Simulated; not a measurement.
Values are calculated unless marked as measured or tabulated.
Task: The mean radii <r> (bohr) of the occupied orbitals of an atom or ion are listed with their occupations. Code: a radial shooting solver on a logarithmic mesh with Libxc functionals. Model: non-relativistic Kohn-Sham, PBE, spin-unpolarised, spherical densities, point nucleus.

orbital  occ.      <r>
1s          2  0.01626
2s          2  0.06802
2p          6  0.05735
3s          2   0.1692
3p          6   0.1604
3d         10   0.1389
4s          2   0.3605
4p          6   0.3597
4d         10   0.3556
4f         14   0.3417
5s          2   0.7435
5p          6   0.7751
5d         10   0.8622
6s          2    1.681
6p          6    1.894
5f          5    1.297

Name the element and its charge.

Result: Z = 93, neptunium, charge +2: Np2+ in [Rn] 5f5. The 1s radius gives Z: for a bare nucleus <r> = 1.5/Z, 0.01613 bohr for Z = 93, and screening makes it slightly larger (0.01626 here). The occupations add up to 91, and the charge is Z minus that.

Cost: the run behind this took 0.2 s of wall time on one thread (processor not recorded).
